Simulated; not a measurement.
The gradient vanishes at this geometry of [TeH3]−.

```xyz
4

Te    -0.5405     0.0000     0.0000
H     -0.2796     0.0000     1.9146
H     -0.2796     0.0000    -1.9146
H      1.0997     0.0000     0.0000
```
Charge -1, spin multiplicity 1.

Is this stationary point a minimum or a saddle point for Hartree-Fock/def2-TZVPD with def2 ECPs, restricted as run? Give the evidence from the Hessian.

Minimum. Modes (cm⁻¹): 672, 764, 824, 1102, 1389, 2244.
